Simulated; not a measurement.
Reactions of `[NH2][Cd][Cl]`.

Calculated with an electronic-structure code (gas phase, PBE0-D4/def2-TZVP geometries, no zero-point term in ΔE). CCSD(T)/CBS adds triple-zeta CCSD(T) − MP2 to the extrapolated MP2 energy (def2 sets, frozen cores). This one scheme is used for every species, atoms too. DFT in def2-TZVPP. B3LYP here is the variant with VWN-RPA as its local correlation; programs differ in this. No spin–orbit coupling; open shells (•) take unrestricted orbitals. Spin–orbit coupling would lower the free atoms: a little for Cl. Elements past krypton have def2 core potentials. Bonds to Br, Cd, Ge are less sure, by a few kJ/mol each and by 10 to 20 or more in all where they break to atoms, as the def2 sets lack core-valence functions. Scalar relativity is left out up to krypton. Each species was taken in one conformer, which may not be the lowest.

| reaction | HF/CBS(def2) (kJ/mol) | B3LYP-D4 (kJ/mol) | ωB97X-V (kJ/mol) | CCSD(T)/CBS(def2) (kJ/mol) |
| --- | --- | --- | --- | --- |
| `[NH2][Cd][Cl]` → Cd (atom) + Cl• + 2 H• + N• | 796 | 1218 | 1258 | 1239 |
| `[NH2][Cd][Cl]` + H–F → `[F][Cd][Cl]` + NH₃ | -68 | -44 | -48 | -38 |
| `[NH2][Cd][Cl]` + H–F → `[NH2][Cd][F]` + HCl | 92 | 77 | 78 | 87 |
| `[NH2][Cd][Cl]` + CH₃SH → `C[S][Cd][Cl]` + NH₃ | -97 | -91 | -87 | -91 |
| `[NH2][Cd][Cl]` + HBr → `[Cl][Cd][Br]` + NH₃ | -187 | -150 | -153 | -153 |
| `[NH2][Cd][Cl]` + `[CH3][GeH2][CH2]Br` → `[Cl][Cd][Br]` + `[CH3][GeH2][CH2]N` | -157 | -115 | -120 | -115 |
| `[NH2][Cd][Cl]` + HBr → `[NH2][Cd][Br]` + HCl | -26 | -22 | -22 | -24 |
| `[NH2][Cd][Cl]` + CH₃OH → `C[O][Cd][NH2]` + HCl | 154 | 122 | 127 | 127 |
| `[NH2][Cd][Cl]` + CH₃OH → `C[O][Cd][Cl]` + NH₃ | -10 | -7 | -6 | -4 |
| `[NH2][Cd][Cl]` + NH₃ → `[NH2][Cd][NH2]` + HCl | 168 | 135 | 138 | 136 |

Largest T1 diagnostic: 0.016, for `[NH2][Cd][F]`.

Wall-clock times of runs on species here (2 to 13 atoms): PBE0-D4/def2-TZVPP single point (17 runs), 0.15 to 7.5 s each; PBE0-D4/def2-TZVP vibrational analysis (15 runs), 1.2 s to 3.4 min each. They ran on 2 to 4 threads of various AMD EPYC, Arm Neoverse and Intel Xeon processors (where recorded). Some hosts were shared with other jobs. The program was a development build.
